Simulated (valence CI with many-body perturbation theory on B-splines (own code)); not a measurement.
## Forbidden lines of Rf LXIV

Level of theory: valence CI with perturbative core correlation (CI+MBPT): five valence electrons over a frozen Dirac-Fock core [Kr], radial functions for each j: 7 s, 7 p, 8 d, 6 f, 4 g, 1 h, with the one-electron correlation potential Σ1 (screened to all orders), the two-electron term Σ2, the three-electron term Σ3, Breit, model QED; selected single and double excitations, second order for the rest (own B-spline code, finite nucleus).

No measured spectrum was set against this ion. As an estimate, large intervals hold to a few tenths of a per cent, small ones and those within an open d or f shell to about a per cent. The list stops below the first excitations out of the core. Only levels of the ground parity were solved; by the run's estimate the other parity begins above the list, which can be wrong where configurations are misplaced.

Lines 1 to 50 of 60 in falling wavelength, among levels below 1818700 cm⁻¹, chosen from the decays that carry over 1 % of a level's rate. Wavelengths and rates use the calculated energies. Electric multipoles are in the length gauge, E1 and E2 with the static RPA response of the core. Weak lines are less certain than strong ones. Lines between different terms over intervals too small for the method are left out, as are lines whose strength nearly cancels. The highest levels of a list are the least certain. Branching is blank where the lifetime is uncertain.

Levels are named by their leading jj configuration (3d3/2^4 stands for four electrons in 3d with j = 3/2), which in mixed levels can hold well under half, so a name can repeat and another be missing. Letters in brackets count levels of one name in rising energy.

| λ vac (Å) | Upper | Lower | Type | A (s⁻¹) | Branch % |
| --- | --- | --- | --- | --- | --- |
| 9031 | (4d3/2^3 4d5/2^2) J=11/2 | (4d3/2^3 4d5/2^2) J=7/2 [a] | E2 | 1.66e-07 |  |
| 3717 | (4d3/2^3 4d5/2^2) J=9/2 | (4d3/2^3 4d5/2^2) J=11/2 | M1 | 1.27e+02 | 1.2 |
| 2633 | (4d3/2^3 4d5/2^2) J=9/2 | (4d3/2^3 4d5/2^2) J=7/2 [a] | M1 | 4.12e+02 | 3.8 |
| 1346 | (4d3/2^3 4d5/2^2) J=1/2 | (4d3/2^3 4d5/2^2) J=3/2 [a] | M1 | 6.32e+03 | 16.9 |
| 870.1 | (4d3/2^3 4d5/2^2) J=5/2 [b] | (4d3/2^3 4d5/2^2) J=5/2 [a] | M1 | 7.70e+03 | 4.6 |
| 142.7 | (4d3/2^2 4d5/2^3) J=1/2 | (4d3/2^3 4d5/2^2) J=3/2 [b] | M1 | 1.60e+06 | 8.2 |
| 140.7 | (4d3/2^2 4d5/2^3) J=3/2 [a] | (4d3/2^3 4d5/2^2) J=3/2 [b] | M1 | 7.46e+05 | 3.1 |
| 140.0 | (4d3/2^2 4d5/2^3) J=5/2 [b] | (4d3/2^3 4d5/2^2) J=3/2 [b] | M1 | 7.31e+05 | 5.2 |
| 131.1 | (4d3/2^2 4d5/2^3) J=3/2 [b] | (4d3/2^3 4d5/2^2) J=3/2 [b] | M1 | 7.90e+04 | 1.2 |
| 131.0 | (4d3/2^2 4d5/2^3) J=5/2 [c] | (4d3/2^3 4d5/2^2) J=3/2 [b] | M1 | 3.91e+06 | 23.3 |
| 128.7 | (4d3/2^2 4d5/2^3) J=9/2 [a] | (4d3/2^3 4d5/2^2) J=7/2 [b] | M1 | 1.37e+06 | 13.2 |
| 127.8 | (4d3/2^2 4d5/2^3) J=7/2 [a] | (4d3/2^3 4d5/2^2) J=5/2 [b] | M1 | 2.52e+06 | 16.1 |
| 127.7 | (4d3/2^2 4d5/2^3) J=5/2 [a] | (4d3/2^3 4d5/2^2) J=3/2 [a] | M1 | 8.24e+05 | 3.1 |
| 126.1 | (4d3/2^2 4d5/2^3) J=5/2 [a] | (4d3/2^3 4d5/2^2) J=7/2 [a] | M1 | 1.62e+06 | 6.1 |
| 126.1 | (4d3/2^2 4d5/2^3) J=1/2 | (4d3/2^3 4d5/2^2) J=1/2 | M1 | 4.62e+06 | 23.6 |
| 124.9 | (4d3/2^3 4d5/2^2) J=5/2 [a] | (4d3/2^4 4d5/2) J=5/2 | M1 | 1.46e+07 | 100.0 |
| 124.6 | (4d3/2^2 4d5/2^3) J=3/2 [a] | (4d3/2^3 4d5/2^2) J=1/2 | M1 | 1.39e+06 | 5.8 |
| 124.6 | (4d3/2^2 4d5/2^3) J=7/2 [a] | (4d3/2^3 4d5/2^2) J=9/2 | M1 | 3.48e+06 | 22.3 |
| 123.7 | (4d3/2^2 4d5/2^3) J=11/2 | (4d3/2^3 4d5/2^2) J=9/2 | M1 | 1.52e+06 | 14.5 |
| 123.1 | (4d3/2^2 4d5/2^3) J=5/2 [b] | (4d3/2^3 4d5/2^2) J=7/2 [b] | M1 | 1.44e+06 | 10.2 |
| 122.5 | (4d3/2^2 4d5/2^3) J=9/2 [a] | (4d3/2^3 4d5/2^2) J=9/2 | M1 | 1.49e+05 | 1.4 |
| 120.7 | (4d3/2^2 4d5/2^3) J=3/2 [a] | (4d3/2^3 4d5/2^2) J=5/2 [b] | M1 | 4.10e+06 | 17.1 |
| 120.2 | (4d3/2^2 4d5/2^3) J=5/2 [b] | (4d3/2^3 4d5/2^2) J=5/2 [b] | M1 | 4.94e+06 | 35.1 |
| 119.7 | (4d3/2^2 4d5/2^3) J=11/2 | (4d3/2^3 4d5/2^2) J=11/2 | M1 | 8.91e+06 | 85.4 |
| 118.9 | (4d3/2^2 4d5/2^3) J=7/2 [a] | (4d3/2^3 4d5/2^2) J=7/2 [a] | M1 | 5.60e+06 | 35.9 |
| 118.6 | (4d3/2^2 4d5/2^3) J=9/2 [b] | (4d3/2^3 4d5/2^2) J=7/2 [b] | M1 | 1.45e+06 | 9.7 |
| 118.6 | (4d3/2^2 4d5/2^3) J=9/2 [a] | (4d3/2^3 4d5/2^2) J=11/2 | M1 | 3.45e+06 | 33.0 |
| 117.7 | (4d3/2^2 4d5/2^3) J=5/2 [a] | (4d3/2^3 4d5/2^2) J=5/2 [a] | M1 | 2.38e+07 | 90.3 |
| 117.1 | (4d3/2^2 4d5/2^3) J=7/2 [b] | (4d3/2^3 4d5/2^2) J=7/2 [b] | M1 | 1.68e+06 | 34.1 |
| 117.0 | (4d3/2^2 4d5/2^3) J=9/2 [a] | (4d3/2^3 4d5/2^2) J=7/2 [a] | M1 | 5.45e+06 | 52.1 |
| 117.0 | (4d3/2^2 4d5/2^3) J=3/2 [b] | (4d3/2^3 4d5/2^2) J=1/2 | M1 | 7.09e+05 | 11.1 |
| 116.7 | (4d3/2^3 4d5/2^2) J=7/2 [a] | (4d3/2^4 4d5/2) J=5/2 | M1 | 6.32e+06 | 99.8 |
| 116.0 | (4d3/2^2 4d5/2^3) J=5/2 [c] | (4d3/2^3 4d5/2^2) J=7/2 [b] | M1 | 5.15e+06 | 30.7 |
| 115.6 | (4d3/2^2 4d5/2^3) J=13/2 | (4d3/2^3 4d5/2^2) J=11/2 | M1 | 2.01e+06 | 99.3 |
| 115.4 | (4d3/2^3 4d5/2^2) J=3/2 [a] | (4d3/2^4 4d5/2) J=5/2 | M1 | 1.28e+07 | 100.0 |
| 115.3 | (4d3/2^2 4d5/2^3) J=1/2 | (4d3/2^3 4d5/2^2) J=3/2 [a] | M1 | 1.34e+07 | 68.2 |
| 114.5 | (4d3/2^2 4d5/2^3) J=7/2 [b] | (4d3/2^3 4d5/2^2) J=5/2 [b] | M1 | 2.63e+05 | 5.3 |
| 114.0 | (4d3/2^2 4d5/2^3) J=3/2 [a] | (4d3/2^3 4d5/2^2) J=3/2 [a] | M1 | 1.19e+07 | 49.5 |
| 113.6 | (4d3/2^2 4d5/2^3) J=3/2 [b] | (4d3/2^3 4d5/2^2) J=5/2 [b] | M1 | 4.11e+06 | 64.5 |
| 113.6 | (4d3/2^2 4d5/2^3) J=5/2 [b] | (4d3/2^3 4d5/2^2) J=3/2 [a] | M1 | 1.99e+06 | 14.2 |
| 113.5 | (4d3/2^2 4d5/2^3) J=5/2 [c] | (4d3/2^3 4d5/2^2) J=5/2 [b] | M1 | 5.25e+05 | 3.1 |
| 113.3 | (4d3/2^2 4d5/2^3) J=9/2 [b] | (4d3/2^3 4d5/2^2) J=9/2 | M1 | 8.48e+06 | 57.1 |
| 112.3 | (4d3/2^2 4d5/2^3) J=5/2 [b] | (4d3/2^3 4d5/2^2) J=7/2 [a] | M1 | 4.79e+06 | 34.0 |
| 111.9 | (4d3/2^2 4d5/2^3) J=7/2 [b] | (4d3/2^3 4d5/2^2) J=9/2 | M1 | 2.71e+06 | 54.9 |
| 111.7 | (4d3/2^3 4d5/2^2) J=9/2 | (4d3/2^4 4d5/2) J=5/2 | E2 | 1.02e+04 | 95.0 |
| 111.5 | (4d3/2^2 4d5/2^3) J=7/2 [a] | (4d3/2^3 4d5/2^2) J=5/2 [a] | M1 | 3.86e+06 | 24.7 |
| 109.9 | (4d3/2^2 4d5/2^3) J=9/2 [b] | (4d3/2^3 4d5/2^2) J=11/2 | M1 | 2.76e+06 | 18.6 |
| 109.2 | (4d3/2^3 4d5/2^2) J=5/2 [b] | (4d3/2^4 4d5/2) J=5/2 | M1 | 1.19e+05 | 72.1 |
| 109.2 | (4d3/2^3 4d5/2^2) J=5/2 [b] | (4d3/2^4 4d5/2) J=5/2 | E2 | 3.78e+04 | 22.8 |
| 108.6 | (4d3/2^2 4d5/2^3) J=9/2 [b] | (4d3/2^3 4d5/2^2) J=7/2 [a] | M1 | 2.14e+06 | 14.4 |

The run behind this needed 2.4 min on one thread of Intel Xeon 6975P-C (Granite Rapids). The host was shared with other jobs.
